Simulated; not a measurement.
Nudged elastic band run: CH7FGaNO

Input:

```yaml
crystal:
  periodic: [false, false, false]
  atoms:
    - { symbol: Ga, position_ang: [-0.055714, 0.231272, -0.416794] }
    - { symbol: O, position_ang: [0.927659, 0.81413, 0.981883] }
    - { symbol: C, position_ang: [-0.991825, -1.486245, -0.217703] }
    - { symbol: "N", position_ang: [-0.046412, 1.345885, -1.854165] }
    - { symbol: H, position_ang: [1.15565, 0.013389, 2.460403] }
    - { symbol: F, position_ang: [1.247623, -0.465155, 3.244558] }
    - { symbol: H, position_ang: [1.382334, 1.638469, 0.911187] }
    - { symbol: H, position_ang: [-1.428122, -1.817967, -1.151171] }
    - { symbol: H, position_ang: [-0.310291, -2.251336, 0.133126] }
    - { symbol: H, position_ang: [-1.785699, -1.401785, 0.51505] }
    - { symbol: H, position_ang: [0.443719, 2.211977, -1.904627] }
    - { symbol: H, position_ang: [-0.538821, 1.167467, -2.701748] }
basis:
  gaussian: { orbitals: def2-mTZVP }
hamiltonian:
  xc: hf
neb:
  order_check: false
  images: 5
  f_tol: 0.05
  max_iterations: 36
  final_atoms:
    - { symbol: Ga, position_ang: [-0.32839845, 0.20617432, 0.19945977] }
    - { symbol: O, position_ang: [1.74920705, 0.06591264, 0.74552254] }
    - { symbol: C, position_ang: [-0.96787272, -1.63776389, -0.10113467] }
    - { symbol: "N", position_ang: [-0.00981015, 1.50642938, -1.09084707] }
    - { symbol: H, position_ang: [1.80189995, 0.41241537, 1.6288071] }
    - { symbol: F, position_ang: [-0.5989397, 0.94329344, 1.79747604] }
    - { symbol: H, position_ang: [2.15960649, 0.7043062, 0.1727934] }
    - { symbol: H, position_ang: [-0.64250095, -2.0260228, -1.06044464] }
    - { symbol: H, position_ang: [-0.60029315, -2.30509879, 0.67038034] }
    - { symbol: H, position_ang: [-2.0518993, -1.68025579, -0.08009391] }
    - { symbol: H, position_ang: [-0.20316959, 2.45768519, -0.84985769] }
    - { symbol: H, position_ang: [-0.30772848, 1.35302575, -2.03206221] }
  initial_path:
    images:
      - { positions_ang: [[-0.055714, 0.231272, -0.416794], [0.927659, 0.81413, 0.981883], [-0.991825, -1.486245, -0.217703], [-0.046412, 1.345885, -1.854165], [1.15565, 0.013389, 2.460403], [1.247623, -0.465155, 3.244558], [1.382334, 1.638469, 0.911187], [-1.428122, -1.817967, -1.151171], [-0.310291, -2.251336, 0.133126], [-1.785699, -1.401785, 0.51505], [0.443719, 2.211977, -1.904627], [-0.538821, 1.167467, -2.701748]] }
      - { positions_ang: [[-0.08189394, 0.18776643, -0.33815687], [1.21148738, 0.53834893, 0.95097988], [-0.9805858, -1.57045081, -0.17683901], [-0.01606492, 1.41898919, -1.67168978], [1.06520265, 0.21442291, 2.15275658], [0.75707411, 0.04141928, 2.73608782], [1.74698208, 1.29405095, 0.83082877], [-1.31304882, -1.93358205, -1.13080075], [-0.30135107, -2.28900727, 0.2514247], [-1.83248908, -1.50039516, 0.47741795], [0.26069499, 2.29540491, -1.55402844], [-0.51590656, 1.30313368, -2.52798183]] }
      - { positions_ang: [[-0.10807387, 0.14426087, -0.25951975], [1.49531576, 0.26256787, 0.92007676], [-0.9693466, -1.65465661, -0.13597502], [0.01428215, 1.49209339, -1.48921456], [0.9747553, 0.41545681, 1.84511016], [0.26652521, 0.54799355, 2.22761763], [2.11163015, 0.9496329, 0.75047053], [-1.19797564, -2.0491971, -1.11043051], [-0.29241114, -2.32667853, 0.36972339], [-1.87927917, -1.59900533, 0.43978589], [0.07767097, 2.37883282, -1.20342988], [-0.49299212, 1.43880036, -2.35421566]] }
      - { positions_ang: [[-0.13425381, 0.1007553, -0.18088262], [1.77914414, -0.0132132, 0.88917365], [-0.95810741, -1.73886242, -0.09511103], [0.04462923, 1.56519758, -1.30673934], [0.88430796, 0.61649072, 1.53746373], [-0.22402368, 1.05456783, 1.71914745], [2.47627823, 0.60521485, 0.6701123], [-1.08290246, -2.16481215, -1.09006026], [-0.28347122, -2.3643498, 0.48802209], [-1.92606925, -1.69761549, 0.40215384], [-0.10535304, 2.46226074, -0.85283132], [-0.47007769, 1.57446705, -2.18044948]] }
      - { positions_ang: [[-0.19896869, 0.13589497, -0.05410183], [1.76916511, 0.01316208, 0.84128994], [-0.96136251, -1.70516291, -0.09711891], [0.02648277, 1.54560818, -1.23477525], [1.19017195, 0.5484656, 1.56791152], [-0.34899568, 1.01747636, 1.74525698], [2.37072098, 0.6382453, 0.50433933], [-0.93610196, -2.11854904, -1.08018839], [-0.38907853, -2.34459946, 0.54880817], [-1.9680126, -1.69182892, 0.24140459], [-0.13795856, 2.46073556, -0.85184011], [-0.41596128, 1.50065328, -2.13098706]] }
      - { positions_ang: [[-0.26368357, 0.17103464, 0.07267897], [1.75918608, 0.03953736, 0.79340624], [-0.96461761, -1.6714634, -0.09912679], [0.00833631, 1.52601878, -1.16281116], [1.49603595, 0.48044048, 1.59835931], [-0.47396769, 0.9803849, 1.77136651], [2.26516373, 0.67127575, 0.33856637], [-0.78930145, -2.07228592, -1.07031652], [-0.49468584, -2.32484913, 0.60959426], [-2.00995595, -1.68604236, 0.08065534], [-0.17056407, 2.45921037, -0.8508489], [-0.36184488, 1.42683951, -2.08152463]] }
      - { positions_ang: [[-0.32839845, 0.20617432, 0.19945977], [1.74920705, 0.06591264, 0.74552254], [-0.96787272, -1.63776389, -0.10113467], [-0.00981015, 1.50642938, -1.09084707], [1.80189995, 0.41241537, 1.6288071], [-0.5989397, 0.94329344, 1.79747604], [2.15960649, 0.7043062, 0.1727934], [-0.64250095, -2.0260228, -1.06044464], [-0.60029315, -2.30509879, 0.67038034], [-2.0518993, -1.68025579, -0.08009391], [-0.20316959, 2.45768519, -0.84985769], [-0.30772848, 1.35302575, -2.03206221]] }
```

Command:

```bash
$ dft run input.yaml --threads 2 --pin off --max-ram 3072MiB --backend cpu --events-out ev --progress --plain --runs-dir out
```

Output, in part (warnings, iteration lines, the closing report on the highest movable image, with atoms numbered from 0):

```
NEB end point (image 0): max|allowed force component| = 1.942e-2 eV/Å (the criterion of neb.relax_end_points is 1.000e-2)
NEB end point (image 6): max|allowed force component| = 2.582e-2 eV/Å (the criterion of neb.relax_end_points is 1.000e-2)
NEB iter   1: max|band force component| = 3.605e1 eV/Å  barrier→ = 5.3618 eV  barrier← = 6.0468 eV  Δτ_max = 0.2000 Å  (265 SCF iters)
NEB iter   2: max|band force component| = 2.891e0 eV/Å  barrier→ = 0.7912 eV  barrier← = 1.4762 eV  Δτ_max = 0.2000 Å  (185 SCF iters)
NEB iter   3: max|band force component| = 1.917e0 eV/Å  barrier→ = 0.5944 eV  barrier← = 1.2794 eV  Δτ_max = 0.1965 Å  (179 SCF iters)
NEB iter   4: max|band force component| = 1.259e0 eV/Å  barrier→ = 0.6514 eV  barrier← = 1.3363 eV  Δτ_max = 0.1974 Å  (183 SCF iters)
NEB iter   5: max|band force component| = 1.695e0 eV/Å  barrier→ = 0.6222 eV  barrier← = 1.3072 eV  Δτ_max = 0.1030 Å  (184 SCF iters)
NEB iter   6: max|band force component| = 1.755e0 eV/Å  barrier→ = 0.4666 eV  barrier← = 1.1515 eV  Δτ_max = 0.1000 Å  (185 SCF iters)
NEB iter   7: max|band force component| = 7.433e-1 eV/Å  barrier→ = 0.2840 eV  barrier← = 0.9689 eV  Δτ_max = 0.1976 Å  (187 SCF iters)
NEB iter   8: max|band force component| = 1.295e0 eV/Å  barrier→ = 0.1815 eV  barrier← = 0.8664 eV  Δτ_max = 0.0770 Å  (175 SCF iters)
NEB iter   9: max|band force component| = 1.184e0 eV/Å  barrier→ = 0.1268 eV  barrier← = 0.8118 eV  CI = image 4  Δτ_max = 0.0995 Å  (177 SCF iters)
NEB iter  10: max|band force component| = 1.311e0 eV/Å  barrier→ = 0.1667 eV  barrier← = 0.8516 eV  CI = image 4  Δτ_max = 0.2000 Å  (185 SCF iters)
NEB iter  11: max|band force component| = 1.510e0 eV/Å  barrier→ = 0.4122 eV  barrier← = 1.0972 eV  CI = image 4  Δτ_max = 0.1940 Å  (181 SCF iters)
NEB iter  12: max|band force component| = 2.232e0 eV/Å  barrier→ = 0.5177 eV  barrier← = 1.2026 eV  CI = image 4  Δτ_max = 0.0915 Å  (183 SCF iters)
NEB iter  13: max|band force component| = 7.776e-1 eV/Å  barrier→ = 0.3593 eV  barrier← = 1.0442 eV  CI = image 4  Δτ_max = 0.1228 Å  (174 SCF iters)
NEB iter  14: max|band force component| = 4.194e-1 eV/Å  barrier→ = 0.4023 eV  barrier← = 1.0872 eV  CI = image 4  Δτ_max = 0.0765 Å  (174 SCF iters)
NEB iter  15: max|band force component| = 1.387e-1 eV/Å  barrier→ = 0.3867 eV  barrier← = 1.0717 eV  CI = image 4  Δτ_max = 0.0829 Å  (176 SCF iters)
NEB iter  16: max|band force component| = 9.720e-2 eV/Å  barrier→ = 0.3854 eV  barrier← = 1.0703 eV  CI = image 4  Δτ_max = 0.0383 Å  (175 SCF iters)
NEB iter  17: max|band force component| = 5.286e-2 eV/Å  barrier→ = 0.3850 eV  barrier← = 1.0699 eV  CI = image 4  Δτ_max = 0.0386 Å  (147 SCF iters)
NEB iter  18: max|band force component| = 3.326e-2 eV/Å  barrier→ = 0.3846 eV  barrier← = 1.0695 eV  CI = image 4  Δτ_max = 0.0000 Å  (349 SCF iters)
Total energy: -59704.25233954 eV, -2194.0908044822 hartree
Atom 0 at    -0.000491     0.081631    -0.082598 Å, force     0.001448    -0.027373     0.022472 eV/Å
Atom 1 at     1.690106     0.110862     0.834370 Å, force    -0.012324     0.006153     0.019613 eV/Å
Atom 2 at    -0.910511    -1.660844    -0.135916 Å, force     0.007323    -0.003407    -0.004819 eV/Å
Atom 3 at    -0.080188     1.465494    -1.277201 Å, force     0.008329     0.009946    -0.029539 eV/Å
Atom 4 at     0.908580     0.595485     1.676705 Å, force     0.016426    -0.010655    -0.015438 eV/Å
Atom 5 at    -0.135975     0.824063     1.872459 Å, force    -0.004420     0.006865     0.008349 eV/Å
Atom 6 at     2.374586     0.685464     0.528596 Å, force     0.000147     0.002671    -0.007821 eV/Å
Atom 7 at    -0.838542    -2.117168    -1.116350 Å, force    -0.000575     0.000481     0.001622 eV/Å
Atom 8 at    -0.469202    -2.339188     0.583464 Å, force    -0.002366     0.001179    -0.000620 eV/Å
Atom 9 at    -1.961834    -1.557832     0.104747 Å, force    -0.004275     0.003480    -0.000337 eV/Å
Atom 10 at     0.247451     2.380019    -1.049667 Å, force    -0.004755     0.007152     0.009648 eV/Å
Atom 11 at    -0.823880     1.532115    -1.938610 Å, force    -0.004957     0.003509    -0.003130 eV/Å
Dipole moment:     0.114355     0.137962    -0.341157 e Å
```

It converged. A vibrational analysis at the climbing image gives one clearly imaginary mode, 1148i cm⁻¹: a first-order saddle point. The orbitals stay closed-shell, which can raise the energy where a bond breaks towards radicals; this wasn't checked here.

Final band (atoms are numbered from 1 in the order of the input):

```tsv
image	path coordinate (Å)	energy (kJ/mol)	H5–F6 (Å)	Ga1–F6 (Å)	O2–H5 (Å)
0	0.00	0.0	0.92	3.95	1.70
1	1.04	1.1	0.92	3.87	1.70
2	2.09	3.8	0.92	3.60	1.70
3	3.13	9.0	0.93	3.04	1.70
4	4.17	37.1	1.09	2.10	1.25
5	4.98	-56.5	1.97	1.81	0.96
6	5.79	-66.1	2.46	1.78	0.95
```

The run took 12 min on 2 threads of Intel(R) Xeon(R) Processor @ 2.50GHz (Skylake/Cascade Lake) (shared host), peak memory 0.39 GiB.
